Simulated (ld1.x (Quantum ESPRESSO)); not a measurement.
**PBEsol RRKJ dataset for tin (Sn), fully relativistic all-electron reference.**

ld1.x (Quantum ESPRESSO) 7.5 was run on this input:

```
&input
   title='Sn', zed=50., rel=2, dft='PBESOL', iswitch=3,
   config='[Kr] 4d10 5s2 5p1 5d-2', rel_dist='average',
   nld=5, rlderiv=2.20, eminld=-3.0, emaxld=5.0, deld=0.02
 /
 &inputp
   pseudotype=2, tm=.false., lloc=1,
   nlcc=.true., rcore=1.00,
   file_pseudopw='Sn.UPF', file_wfcaegen='ae.wfc', file_wfcncgen='nc.wfc', file_beta='beta', file_chi='chi'
 /
3
5S  1  0   2.00   0.00  2.00  2.00  0.0
5D  3  2  -2.00  -0.10  1.90  1.90  0.0
5P  2  1   1.00   0.00  1.75  1.75  0.0
 &test
   configts(1)='5s2 5p1'
 /
```

Command:

```bash
ld1.x < Sn.in > Sn.out
```

The program printed (shortened: banner, matrices, multipoles, cross overlaps and the repeated all-electron block are left out):

```
[... start of the log left out ...]
     s(3D/3D) =  1.000000  <r> =   0.3162  <r2> =    0.1186  r(max) =   0.2530
     s(4D/4D) =  1.000000  <r> =   1.0889  <r2> =    1.4092  r(max) =   0.8829
     s(4D/4D) =  1.000000  <r> =   1.1034  <r2> =    1.4479  r(max) =   0.8940
     s(5S/5S) =  1.000000  <r> =   2.3016  <r2> =    6.0026  r(max) =   1.9897
     s(5P/5P) =  1.000000  <r> =   2.8140  <r2> =    9.0626  r(max) =   2.3702
     s(5P/5P) =  1.000000  <r> =   2.9200  <r2> =    9.7517  r(max) =   2.4608

     ------------------------ End of All-electron run ------------------------

     --------------------- Generating NC pseudopotential ---------------------

      Generating local pot.: lloc=1, j= 0.50, matching radius rcloc =   1.7500

      Generating local pot.: lloc=1, j= 1.50, matching radius rcloc =   1.7500

      Computing core charge for nlcc:

       r > 1.00 : true rho core
       r < 1.00 : rho core = a sin(br)/r    a=  28.25  b=   2.41

      Integrated core pseudo-charge :  19.68

     Fully relativistic calculation: |psi|^2

     Wfc 5S LC norm =  0.99992166 SC norm =  0.00007397 missing  0.00000437

      Wfc   5S  rcut= 1.990  Estimated cut-off energy=       31.18 Ry
     l=   0 Node at 0.70502430
      This function has    1 nodes for 0 < r <    1.990

 %%%%%%%%%%%%%%%%%%%%%%%%%%%%%%%%%%%%%%%%%%%%%%%%%%%%%%%%%%%%%%%%%%%%%%%%%%%%%%
     Error in routine compute_phi (1):
     phi has nodes before r_c
 %%%%%%%%%%%%%%%%%%%%%%%%%%%%%%%%%%%%%%%%%%%%%%%%%%%%%%%%%%%%%%%%%%%%%%%%%%%%%%

     stopping ...
```

The run stopped because the RRKJ expansion in Bessel functions gave a pseudo-wave with a node inside its radius.

The run took about 0.11 s on one core of a shared server CPU.
